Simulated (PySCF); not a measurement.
A side-by-side comparison of computed properties.

First species: C₇H₈.
Numbering: `[CH:1]#[C:2][C@H:3]1[CH2:4][C:5]12[CH2:6][CH2:7]2` (hydrogens: H8 on C1; H9 on C3; H10, H11 on C4; H12, H13 on C6; H14, H15 on C7)

Second species: C5H7F3O.
SMILES: `CCO/C=C/C(F)(F)F`

Levels: CAM-B3LYP/def2-SVPD for dipole moment, HOMO energy, LUMO energy, HOMO–LUMO gap, static isotropic polarisability and electronic spatial extent ⟨r²⟩ about the centre of nuclear charge; TDDFT CAM-B3LYP/def2-SVPD for lowest singlet excitation; TDA CAM-B3LYP/def2-SVPD for lowest triplet excitation (Tamm–Dancoff); GFN2-xTB for rotational constant A and rotational constant C. Geometries: GFN2-xTB. All species are isolated and taken at one optimised geometry, non-relativistic unless stated; the electronic structure was computed with PySCF and density fitting.

Dipoles, sizes and rotational constants follow the conformer. The torsions of the flexible species, by atom-mapped SMILES:
- `[CH3:1][CH2:2][O:3]/[CH:4]=[CH:5]/[C:6]([F:7])([F:8])[F:9]`: C1–C2–O3–C4 180°, C2–O3–C4–C5 0°, C4–C5–C6–F7 0°

Values for the first species:

| Item | Value |
| --- | --- |
| Dipole moment | 0.97 D |
| HOMO energy | -8.50 eV |
| LUMO energy | 1.47 eV |
| HOMO–LUMO gap | 9.97 eV |
| Lowest singlet excitation | 6.35 eV |
| Lowest triplet excitation (Tamm–Dancoff) | 5.36 eV |
| Static isotropic polarisability | 76.7 au |
| Electronic spatial extent ⟨r²⟩ about the centre of nuclear charge | 780 bohr² |
| Rotational constant A | 5.569 GHz |
| Rotational constant C | 1.661 GHz |

Estimate the same properties for the second species, and the change in each.

| property | first | second | second less first |
| --- | --- | --- | --- |
| dipole moment | 0.97 D | 3.95 D | +2.98 D |
| HOMO energy | -8.50 eV | -8.93 eV | -0.43 eV |
| LUMO energy | 1.47 eV | 1.02 eV | -0.45 eV |
| HOMO–LUMO gap | 9.97 eV | 9.95 eV | -0.02 eV |
| lowest singlet excitation | 6.35 eV | 7.06 eV | +0.71 eV |
| lowest triplet excitation (Tamm–Dancoff) | 5.36 eV | 4.43 eV | -0.93 eV |
| static isotropic polarisability | 76.7 au | 69.6 au | -7.1 au |
| electronic spatial extent ⟨r²⟩ about the centre of nuclear charge | 780 bohr² | 1757 bohr² | +977 bohr² |
| rotational constant A | 5.569 GHz | 4.210 GHz | -1.359 GHz |
| rotational constant C | 1.661 GHz | 0.625 GHz | -1.036 GHz |

On the first: The vertical singlet–triplet gap S1 − T1 is 0.99 eV (TDDFT singlet less Tamm–Dancoff triplet). The 8 singlets span 6.35 to 8.14 eV, and their oscillator strengths add up to 0.28.

On the second: The vertical singlet–triplet gap S1 − T1 is 2.63 eV (TDDFT singlet less Tamm–Dancoff triplet; S1: HOMO→LUMO, weight 0.96; T1: HOMO→LUMO, weight 0.94). In wavenumbers S1 is 56900 cm⁻¹ (1 eV = 8065.54 cm⁻¹).

Time and hardware: of two timed runs behind this (TDDFT CAM-B3LYP/def2-SVPD; inputs of 15 to 16 atoms), the shorter took 34 s of wall time and the longer 65 s, on one thread (processor not recorded).
